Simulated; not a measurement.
Reactions of C$_{2}$H$_{8}$OSSi (`C[SiH](O)CS`).

Program: an electronic-structure code. Geometries: PBE0-D4/def2-TZVP. ΔE: electronic, gas phase. CBS: MP2 limit from def2 TZ/QZ plus the TZ coupled-cluster correction, frozen cores. This one scheme is used for every species. Functionals use def2-TZVPP. Elements past krypton have def2 core potentials. For Ge, In outer-core shells are correlated without core-valence functions, which leaves a few kJ/mol of doubt a bond. Scalar relativity is left out up to krypton. Each species was taken in one conformer, which may not be the lowest.

| reaction | CCSD(T)/CBS(def2) (kJ/mol) |
| --- | --- |
| `C[SiH](O)CS` + `CCS` → `SCCCS` + `C[SiH2]O` | 45 |
| `C[SiH](O)CS` + `C[O][Al]([OH])[F]` → `C[SiH](F)CS` + `C[O][Al]([OH])[OH]` | ? |
| `C[SiH](O)CS` + `C=C[SiH](C)S` → `C=C[SiH](C)O` + `C[SiH](S)CS` | 7 |
| `C[SiH](O)CS` + `NC1=COC1` → `C[SiH](N)CS` + `OC1=COC1` | 71 |
| `C[SiH](O)CS` + `[SiH3]CS` → `[SiH3]CSCS` + `C[SiH2]O` | ? |
| `C[SiH](O)CS` + `C=CS` → `C=CSC` + `O[SiH2]CS` | 51 |
| `C[SiH](O)CS` + `CO[SiH2]O[SiH](O)F` → `C[Si@H](O)O[Si@@H](O)F` + `CO[SiH2]CS` | -3 |
| `C[SiH](O)CS` + `[OH][GeH2][OH]` → `C[SiH](O)[O][GeH2][OH]` + CH₃SH | ? |
| `C[SiH](O)CS` + `C[N](C)[In]([SH])[Cl]` → `C[SiH](S)CS` + `C[N](C)[In]([OH])[Cl]` | 101 |
| `C[SiH](O)CS` + H₂S → `C[SiH](O)S` + CH₃SH | -66 |

(1) Fill in the missing values. (An estimate is asked.)

Largest T1 diagnostic: 0.015, for `C[N](C)[In]([OH])[Cl]`.

Results:

(1) The calculation gave: `C[SiH](O)CS` + `C[O][Al]([OH])[F]` → `C[SiH](F)CS` + `C[O][Al]([OH])[OH]`: +3.2 kJ/mol; `C[SiH](O)CS` + `[SiH3]CS` → `[SiH3]CSCS` + `C[SiH2]O`: +54.2 kJ/mol; `C[SiH](O)CS` + `[OH][GeH2][OH]` → `C[SiH](O)[O][GeH2][OH]` + CH₃SH: -133.3 kJ/mol.

Wall times of runs on species here (3 to 14 atoms): PBE0-D4/def2-TZVPP single point (28 runs), 0.25 to 10 s each on 2 to 4 threads, plus one NVIDIA H100 GPU for 5 of the runs; PBE0-D4/def2-TZVP vibrational analysis (19 runs), 2.9 s to 6.3 min each on 2 to 4 threads. They ran on various AMD EPYC, Arm Neoverse and Intel Xeon processors (where recorded). Some hosts and some GPUs were shared, and the program was a development build.
